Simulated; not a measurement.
Relaxation of a periodic cell of 37 atoms, B₁₆H₄CN₁₆ (surface hBN monolayer, adsorbate CH4), to a largest force component of 0.03 eV/Å in at most 60 steps.

Theory: DFT PBEsol, scalar-relativistic, plane waves, PAW. Settings: cutoff 420 eV, k mesh 2x2x1, gaussian smearing 0.02 eV, no spin polarisation.

```xyz
37
Lattice="10.0400 0.0000 0.0000 -5.0200 8.6949 0.0000 0.0000 0.0000 13.0000" Properties=species:S:1:pos:R:3:forces:R:3
B 0.000 0.000 1.000 0.00 0.03 0.02
N 1.255 0.725 1.000 0.00 -0.02 0.00
B -1.255 2.174 1.000 0.01 -0.01 0.01
N 0.000 2.898 1.000 0.00 0.00 0.00
B -2.510 4.347 1.000 -0.08 0.09 -0.85
N -1.255 5.072 1.000 -0.02 0.02 0.04
B -3.765 6.521 1.000 -0.05 -0.12 -0.81
N -2.510 7.246 1.000 0.00 -0.04 0.07
B 2.510 0.000 1.000 0.00 0.04 0.02
N 3.765 0.725 1.000 -0.01 0.00 -0.01
B 1.255 2.174 1.000 0.00 0.01 0.00
N 2.510 2.898 1.000 0.00 0.01 0.00
B 0.000 4.347 1.000 0.02 -0.01 0.02
N 1.255 5.072 1.000 0.00 0.00 -0.01
B -1.255 6.521 1.000 0.05 0.01 -0.05
N 0.000 7.246 1.000 0.00 0.00 0.00
B 5.020 0.000 1.000 0.00 0.00 0.00
N 6.275 0.725 1.000 0.00 0.00 0.01
B 3.765 2.174 1.000 -0.01 -0.01 0.01
N 5.020 2.898 1.000 0.01 -0.02 0.01
B 2.510 4.347 1.000 -0.03 -0.02 0.02
N 3.765 5.072 1.000 -0.01 0.02 0.02
B 1.255 6.521 1.000 0.00 0.01 0.00
N 2.510 7.246 1.000 0.00 -0.01 0.00
B 7.530 0.000 1.000 0.00 0.00 0.00
N 8.785 0.725 1.000 0.00 0.00 -0.01
B 6.275 2.174 1.000 -0.01 -0.06 -0.11
N 7.530 2.898 1.000 0.02 -0.06 -0.04
B 5.020 4.347 1.000 0.12 0.01 -0.86
N 6.275 5.072 1.000 0.00 0.13 -4.49
B 3.765 6.521 1.000 -0.03 0.04 -0.05
N 5.020 7.246 1.000 0.01 -0.05 0.08
C 6.287 4.934 3.120 -0.03 0.00 3.56
H 7.108 5.556 2.760 0.08 0.08 0.95
H 5.335 5.328 2.760 -0.06 0.14 0.98
H 6.411 3.910 2.760 0.01 -0.11 0.72
H 6.287 4.934 4.210 0.01 -0.09 0.76
```

**Question.** Where does it end, and by what steps?

**Answer.** It converged. Limits of this set-up: slab without dipole correction, no dispersion correction for a molecule that may bind weakly. After 11 steps the energy has fallen by 2.146 eV; H35 moved furthest, 1.29 Å.

```csv
step,energy less start (eV),largest force component (eV/Å),accepted
0,0.0000,4.491,yes
1,-1.2406,1.298,yes
2,-1.7430,0.436,yes
3,-1.9578,0.201,yes
4,-2.0633,0.155,yes
5,-2.1186,0.068,yes
6,-2.1371,0.064,yes
7,-2.1413,0.076,yes
8,-2.1432,0.058,yes
9,-2.1457,0.071,yes
10,-2.1463,0.033,yes
11,-2.1465,0.008,yes
```

```xyz
37
Lattice="10.0400 0.0000 0.0000 -5.0200 8.6949 0.0000 0.0000 0.0000 13.0000" Properties=species:S:1:pos:R:3
B 0.001 -0.002 0.801
N 1.256 0.722 0.801
B -1.254 2.171 0.802
N 0.001 2.896 0.802
B -2.510 4.345 0.797
N -1.254 5.070 0.800
B -3.764 6.518 0.797
N -2.509 7.243 0.800
B 2.511 -0.002 0.802
N 3.766 0.722 0.802
B 1.256 2.171 0.802
N 2.511 2.896 0.802
B 0.001 4.345 0.802
N 1.256 5.070 0.802
B -1.254 6.519 0.800
N 0.001 7.244 0.801
B 5.021 -0.002 0.801
N 6.276 0.722 0.801
B 3.766 2.172 0.801
N 5.021 2.896 0.800
B 2.511 4.345 0.802
N 3.766 5.070 0.801
B 1.256 6.519 0.801
N 2.511 7.244 0.801
B 7.531 -0.002 0.801
N 8.786 0.722 0.802
B 6.276 2.171 0.800
N 7.531 2.896 0.800
B 5.021 4.345 0.797
N 6.276 5.070 0.790
B 3.766 6.519 0.800
N 5.021 7.244 0.800
C 6.282 4.947 4.400
H 7.105 5.583 4.050
H 5.326 5.362 4.053
H 6.407 3.933 3.997
H 6.289 4.909 5.497
```

Run time: 2.8 min on 2 threads of Intel(R) Xeon(R) Platinum 8375C CPU @ 2.90GHz (Ice Lake), with other jobs on the host, peak memory 2 GiB.
